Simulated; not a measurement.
Someone proposes this structure and relaxes it. [Li(Me)]+ (intended: bonds Li1–C2, C2–H3, C2–H4, C2–H5), every atom displaced at random, sigma 0.30 A.

```xyz
5

Li    -1.3529    -0.7651    -0.5493
C      0.0714     0.0064     0.0238
H      0.9768    -0.5445     0.8534
H     -0.4010     0.7669     0.4197
H      0.7057     0.5363    -0.7477
```
Charge +1, spin multiplicity 2.

Level of theory: frozen-core CCSD(T)/def2-TZVP, unrestricted as run.

After 8 energy evaluations the energy has fallen by 2.19 eV and the intended bonds are there. Against the start: Newly counted as bonds: C2–H3 (1.35 → 1.09 Å). The end point (C3v): minimum.

Final geometry:
Bonds (Å): Li1–C2 2.294, C2–H3 1.087, C2–H4 1.087, C2–H5 1.087; angles (°): Li1–C2–H3 97.1, Li1–C2–H4 97.1, Li1–C2–H5 97.1, H3–C2–H4 118.5, H3–C2–H5 118.5, H4–C2–H5 118.5.

At the end point <S²> of the reference = 0.76. Frozen core orbitals: 1, fewer than the noble-gas cores hold. Bonds are judged by distance (1.2 times the sum of covalent radii, 1.32 for bridging hydrogen, 1.5 where pieces are held stiffly; atoms across a flat four-ring of two O, N, S or halogen bridges, and doubly bridged s-block atoms, are not joined).
